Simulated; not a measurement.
Ionisation of the neptunium ion Np2+, [Rn] 5f5, to [Rn] 5f4 as the strength of local exchange is varied. All-electron calculation, Dirac Kohn-Sham, Slater X-alpha exchange (alpha = 2/3 is LDA exchange), no correlation, spin-unpolarised, spherical densities, finite nucleus; open shells are shared between the two j in proportion to 2j + 1; Fermi nuclear charge, rms radius 5.7436 fm. Program: a radial shooting solver on a logarithmic mesh with Libxc functionals.

| alpha | E(Np2+) (hartree) | exchange (hartree) | IE (eV) | -e of the level emptied (eV) | <r> of it (bohr) |
|---|---|---|---|---|---|
| 0.558 | -28759.7114 | -386.9614 | 17.053 | 10.938 (5f7/2) | 1.573 |
| 0.581 | -28775.6660 | -403.1447 | 17.468 | 11.277 (5f7/2) | 1.557 |
| 0.601 | -28789.5471 | -417.2320 | 17.834 | 11.579 (5f7/2) | 1.544 |
| 0.667 | -28835.4042 | -463.8179 | 19.080 | 12.620 (5f7/2) | 1.503 |
| 0.831 | -28949.6799 | -580.2248 | 22.416 | 15.493 (5f7/2) | 1.419 |
| 0.897 | -28995.8004 | -627.3316 | 23.848 | 16.755 (5f7/2) | 1.390 |

NIST Atomic Spectra Database: 19.7 +/- 0.4 eV (semi-empirical). The Delta-SCF value meets it near alpha = 0.70. Spin polarisation and multiplet splitting are left out, so open shells lie too high by an amount that depends on their filling. Sharing an open shell by 2j + 1 raises it above the true ground level by a part of the spin-orbit splitting, which enters the differences from NIST.

Beside tabulated values, note that spin-unpolarised runs miss the spin-polarisation part of the exchange energy of open shells.

Timing: 12 timed runs behind this took 0.2 to 0.22 s of wall time each (median 0.2 s), on one thread (processor not recorded).
